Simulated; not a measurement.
Reactions of `[CH3][AlH][CH]=CI`.

Program: an electronic-structure code. Geometries: PBE0-D4/def2-TZVP. ΔE: electronic, gas phase. CCSD(T)/CBS is the MP2 limit (def2-TZVPP, def2-QZVPP) plus CCSD(T) − MP2 in def2-TZVPP, frozen cores. This one scheme is used for every species. Double bonds are as drawn, so ΔE can hold a change between cis and trans. DFT in def2-TZVPP. Elements past krypton have def2 core potentials. For I, Sn outer-core shells are correlated without core-valence functions, which leaves a few kJ/mol of doubt a bond. One conformer a species, not always the lowest.

```tsv
reaction	CCSD(T)/CBS(def2) (kJ/mol)
`[CH3][AlH]/[CH]=C/I` + H₂ → `C=CI` + `[CH3][AlH2]`	?
`[CH3][AlH]/[CH]=C/I` + CH₃SH → `[CH3][AlH][S]C` + `C=CI`	-94
`[CH3][AlH]/[CH]=C/I` + `FCS` → `[CH3][AlH][S]CF` + `C=CI`	-95
`[CH3][AlH]/[CH]=C/I` + `[SnH4]` → `[CH3][AlH][SnH3]` + `C=CI`	-26
`[CH3][AlH]/[CH]=C/I` + `OC1BC1` → `[CH3][AlH][C]1(O)BC1` + `C=CI`	4
`[CH3][AlH]/[CH]=C/I` + H₂S → `[CH3][AlH][SH]` + `C=CI`	?
```

Problem. Fill in the missing values. (Best estimate.)

Solution. The program gave: `[CH3][AlH]/[CH]=C/I` + H₂ → `C=CI` + `[CH3][AlH2]`: +6.9 kJ/mol; `[CH3][AlH]/[CH]=C/I` + H₂S → `[CH3][AlH][SH]` + `C=CI`: -102.0 kJ/mol.

Largest T1 diagnostic: 0.014, for `[CH3][AlH][C]1(O)BC1`.

Wall-clock times of runs on species here (2 to 14 atoms): PBE0-D4/def2-TZVPP single point (14 runs), 0.05 to 3.9 s each; PBE0-D4/def2-TZVP vibrational analysis (11 runs), 0.15 s to 4.1 min each. They ran on 2 to 4 threads of various AMD EPYC, Arm Neoverse and Intel Xeon processors (where recorded). Some hosts were shared with other jobs. The program was a development build.
